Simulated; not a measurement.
Q: These are the eigenvalues of the occupied orbitals of an atom or ion with whole-number occupations (hartree). Method: scalar-relativistic Kohn-Sham, revPBE, spin-polarised, spherical densities, point nucleus; computed with a radial shooting solver on a logarithmic mesh with Libxc functionals.

orbital  eigenvalue
1s up     -5530.239
1s down   -5530.239
2s up     -1077.590
2s down   -1077.590
2p up     -854.7770
2p down   -854.7769
3s down   -280.7282
3s up     -280.7282
3p down   -220.3879
3p up     -220.3879
3d down   -176.8968
3d up     -176.8968
4s up     -75.70621
4s down   -75.70609
4p up     -56.12480
4p down   -56.12463
4d up     -39.54640
4d down   -39.54621
4f up     -22.99747
4f down   -22.99736
5s down   -17.66583
5s up     -17.66572
5p down   -11.36441
5p up     -11.36423
5d down    -5.63855
5d up      -5.63854
6s up      -2.60942
6s down    -2.60812
6p up      -1.19950
6p down    -1.19349
5f up      -0.46840
5f down    -0.46657
7s up      -0.36858

Which element is it, and in what charge state? The configuration may be excited. Open shells, if any, are filled with parallel spins first.

A: Z = 102, nobelium, charge +1: No+ in [Rn] 5f14 7s1. The list shows which subshells hold electrons but not how many an open one holds; the 1s level, -5530.2 hartree, gives Z - s = 105.2 by -(Z - s)^2/2, which with screening and relativity narrows Z to a few neighbours, and the depths of the outer levels then fix element, charge and occupations together.

Run time: the run behind this took 0.44 s of wall time on one thread (processor not recorded).
